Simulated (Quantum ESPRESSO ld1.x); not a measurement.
Q: The mean radii <r> (bohr) of the occupied orbitals of an atom or ion are listed with their occupations. Calculated with ld1.x of Quantum ESPRESSO 7.5: scalar-relativistic Kohn-Sham, revPBE, spin-unpolarised, spherical densities, point nucleus.

orbital  occ.      <r>
1s          2  0.01503
2s          2  0.06321
2p          6  0.05800
3s          2   0.1630
3p          6   0.1659
3d         10   0.1505
4s          2   0.3560
4p          6   0.3808
4d         10   0.3972
4f         14   0.4026
5s          2   0.7461
5p          6   0.8257
5d          4   0.9418

Name the element and its charge.

A: Z = 86, radon, charge +14: Rn14+ in [Xe] 4f14 5d4. The 1s radius gives Z: for a bare nucleus <r> = (2 gamma + 1)/(2Z) with gamma = sqrt(1 - (Z/c)^2), 0.01487 bohr for Z = 86, and screening makes it slightly larger (0.01503 here). The occupations add up to 72, and the charge is Z minus that.

The run behind this needed 0.81 s of wall time on one thread (processor not recorded).
